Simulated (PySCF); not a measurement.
C3H6FNSi. Atoms are numbered in the order given.

```xyz
12

N      2.4112     0.3158     0.4043
C      1.3476    -0.5392     0.1878
F      1.5356    -1.7204     0.7872
C      0.2376    -0.2945    -0.4814
C     -0.9114     0.0477    -1.0174
Si    -2.2429     0.9599    -0.0525
H      3.3126    -0.0897     0.1614
H      2.2881     1.2295    -0.0154
H     -1.1151    -0.2173    -2.0682
H     -1.7472     1.2419     1.3258
H     -2.5870     2.2476    -0.7342
H     -3.4917     0.1391     0.0165
```

Geometry: PBE0-D3(BJ)/def2-SVP. The structure was generated by enumeration; whether it is a known compound was not checked. One conformer was computed; it need not be the lowest.

These are PySCF with M06-2X/def2-TZVP values and carry that method's errors.

ESP charges are fitted to the potential on shells at 1.4 to 2.0 van der Waals radii. Atomic charges (e):

| atom | Mulliken | IAO | meta-Löwdin | Löwdin | ESP fit |
|---|---|---|---|---|---|
| N1 | -0.51 | -0.55 | -0.47 | -0.06 | -0.85 |
| C2 | 0.27 | 0.36 | 0.34 | -0.42 | 0.52 |
| F3 | -0.19 | -0.28 | -0.27 | 0.19 | -0.17 |
| C4 | -0.03 | -0.11 | -0.11 | -0.11 | -0.44 |
| C5 | -0.36 | -0.44 | -0.35 | -0.29 | -0.01 |
| Si6 | 0.22 | 0.66 | 0.52 | 0.29 | 0.30 |
| H7 | 0.25 | 0.28 | 0.24 | 0.17 | 0.36 |
| H8 | 0.26 | 0.28 | 0.25 | 0.18 | 0.39 |
| H9 | 0.15 | 0.16 | 0.13 | 0.15 | 0.10 |
| H10 | -0.02 | -0.12 | -0.09 | -0.03 | -0.04 |
| H11 | -0.03 | -0.13 | -0.10 | -0.04 | -0.10 |
| H12 | -0.02 | -0.13 | -0.09 | -0.03 | -0.08 |

Computed Mayer and Wiberg (Löwdin basis) orders of the bonds:
```
bond     Mayer  Wiberg
-------  -----  ------
N1–C2     1.14    1.57
C2–F3     1.10    1.71
C2–C4     1.82    1.90
C4–C5     1.94    2.11
C5–Si6    0.95    1.12
N1–H7     0.90    0.92
N1–H8     0.92    0.92
C5–H9     0.90    0.82
Si6–H10   0.96    0.95
Si6–H11   0.96    0.95
Si6–H12   0.96    0.95
```
